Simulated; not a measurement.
Task: The table gives one normalised radial function P(r) = r R(r) (large component) of Am3+ in [Xe] 4f14 5d10 5f6 6s1 6p6 6d1 (r in bohr). Method: Dirac Kohn-Sham, PBEsol, spin-unpolarised, spherical densities, finite nucleus; open shells fill j = l - 1/2 first; Fermi nuclear charge, rms radius 5.9048 fm; computed with a radial shooting solver on a logarithmic mesh with Libxc functionals.

r            P
0.0009726   0.0130
0.001318    0.0171
0.001786    0.0227
0.002421    0.0304
0.003308    0.0414
0.004483    0.0562
0.006075    0.0761
0.008234    0.1020
0.01116     0.1329
0.01512     0.1645
0.0205      0.1859
0.02778     0.1773
0.03765     0.1142
0.05102    -0.0152
0.0697     -0.1793
0.09447    -0.2582
0.128      -0.1292
0.1735      0.1784
0.2352      0.3609
0.3187      0.1066
0.4319     -0.3899
0.5854     -0.4818
0.7933      0.0939
1.075       0.7839
1.457       0.9623
1.991       0.6357
2.698       0.2501
3.656       0.0546
4.955       0.0057
6.716       0.0002

Which n and l does it have? It may be an empty orbital.

Result: n = 6, l = 1: the number of nodes gives n - l - 1 = 4, the rise at small r points to l (for j = l - 1/2 the large component starts outside the nucleus as r^gamma with gamma = sqrt(l^2 - (Z/c)^2) = 0.72 and the r^(l+1) term takes over further out; the orbital of l - 1 with the same j starts with the same power, but with a larger coefficient, and does not steepen), and the extent must fit the shell. The curve is that of 6p1/2; the two j differ most near the nucleus, where j = l - 1/2 has the larger amplitude, and in heavy atoms j = l - 1/2 is also the more compact. 6p1/2: eigenvalue -59.892 eV, 4 radial nodes at r = 0.0495, 0.147, 0.340, 0.764 bohr, <r> = 1.51 bohr, 90 % of the charge inside 2.15 bohr.

Run time: the calculation behind this took 0.27 s (wall time) on one thread (processor not recorded).
